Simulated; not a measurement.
Results of a calculation; reference values are marked as such.
Bh4+, 103 electrons, occupied as [Rn] 5f14 6d3. Level of theory: Dirac Kohn-Sham, LDA (Slater exchange, Perdew-Wang correlation), spin-unpolarised, spherical densities, point nucleus; open shells fill j = l - 1/2 first (a radial shooting solver on a logarithmic mesh with Libxc functionals).

Normalised radial functions P(r) = r R(r) (large component), r in bohr:

```
   r/bohr * 6s1/2, o 5f7/2, + 6d5/2 (the largest magnitude, 1.18, reaches the edge; | marks zero, & curves that meet)
 0.001163                             &  *
 0.001564                             &  *
 0.002119                             &   *
 0.002849                             &   *
 0.003862                             &   *
 0.005192                             &   *
 0.007037                             &  *
 0.009461                             &*
  0.01282                            *&
  0.01724                          *  o+
  0.02336                        *    o+
  0.03141                        *    o +
  0.04257                           * |o +
  0.05723                             | o*+
  0.07757                             |   +o  *
   0.1043                             |  +  *  o
   0.1413                         *  +|            o
     0.19                  *     +    |              o
   0.2575                        +*   |         o
    0.349                          o  |+          *
   0.4692           o                 |       +    *
    0.636  o                  *       |      +
    0.855    &                     +  |
    1.159     *      o  +             |
    1.558          +     *   o        |
    2.111             +           *o  |
    2.839                    +       &|
    3.847                          +  &
    5.173                            +&
```

6s1/2: eigenvalue -138.85 eV, 5 radial nodes at r = 0.0113, 0.0487, 0.127, 0.276, 0.578 bohr, <r> = 1.05 bohr, 90 % of the charge inside 1.48 bohr. 5f7/2: eigenvalue -74.967 eV, 1 radial node at r = 0.330 bohr, <r> = 0.841 bohr, 90 % of the charge inside 1.29 bohr. 6d5/2 (empty): eigenvalue -41.143 eV, 3 radial nodes at r = 0.129, 0.330, 0.798 bohr, <r> = 1.87 bohr, 90 % of the charge inside 2.73 bohr.

Run time: the calculation behind this took 0.3 s of wall time on one thread (processor not recorded).
